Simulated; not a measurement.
`OC(F)B([SiH3])Cl` → `OC(F)BCl` + `[SiH2]`  (silylene loss)

Gas-phase electronic energies from the program, PBE0-D4/def2-TZVP geometries. CCSD(T)/CBS is the MP2 limit (def2-TZVPP, def2-QZVPP) plus CCSD(T) − MP2 in def2-TZVPP, frozen cores. This one scheme is used for every species. Functionals use def2-TZVPP. Each species was taken in one conformer, which may not be the lowest.

```json
{"level": "PBE0-D4", "ΔE (kJ/mol)": "238.7"}
{"level": "ωB97X-V", "ΔE (kJ/mol)": "233.1"}
{"level": "r2SCAN", "ΔE (kJ/mol)": "243.0"}
{"level": "MP2/def2-TZVPP", "ΔE (kJ/mol)": "230.1"}
{"level": "SCS-MP2/def2-TZVPP", "ΔE (kJ/mol)": "217.6"}
{"level": "CCSD/def2-TZVPP", "ΔE (kJ/mol)": "209.4"}
{"level": "MP2/def2-QZVPP", "ΔE (kJ/mol)": "234.0"}
{"level": "MP2/CBS(def2)", "ΔE (kJ/mol)": "236.9"}
```

**Question.** What does CCSD(T)/CBS give? (An estimate is asked.)

**Answer.** Computed: +222.4 kJ/mol. The listed levels differ from it by 16.3, 10.7, 20.6, 7.7, -4.8, -13.0, 11.6, 14.5 kJ/mol.

Largest T1 diagnostic among the species: 0.014.

The D4 term adds +15.1 kJ/mol with B3LYP and +8.4 kJ/mol with PBE0; it sums over pairs of atoms, weighted by their polarisabilities, and B3LYP, whose exchange is more repulsive, gets the larger term. In def2-TZVPP, CCSD(T) changes the Hartree–Fock value by +23.6 kJ/mol (the triples alone add +6.1 kJ/mol) and MP2 changes it by +38.2 kJ/mol.

B3LYP here is the variant with VWN-RPA as its local correlation; programs differ in this.

CCSD(T)/CBS has its own doubt, a few kJ/mol and more with outer-core shells, so smaller differences from it don't rank the levels.

Wall times of runs on species here (3 to 11 atoms): CCSD(T)/def2-QZVPP single point, 2.1 s on 2 threads; wB97X-V/def2-TZVPP single point (3 runs), 0.7 to 12 s each on 2 to 4 threads; PBE0-D4/def2-TZVP vibrational analysis (2 runs), 0.9 s to 2 min each on 2 threads; CCSD(T)/def2-TZVPP single point (3 runs), 0.35 s to 6.3 min each on 2 to 4 threads. They ran on Arm Neoverse V1 or Arm Neoverse V2 (where recorded). Some hosts were shared, so the times are rough. The program was a development build.
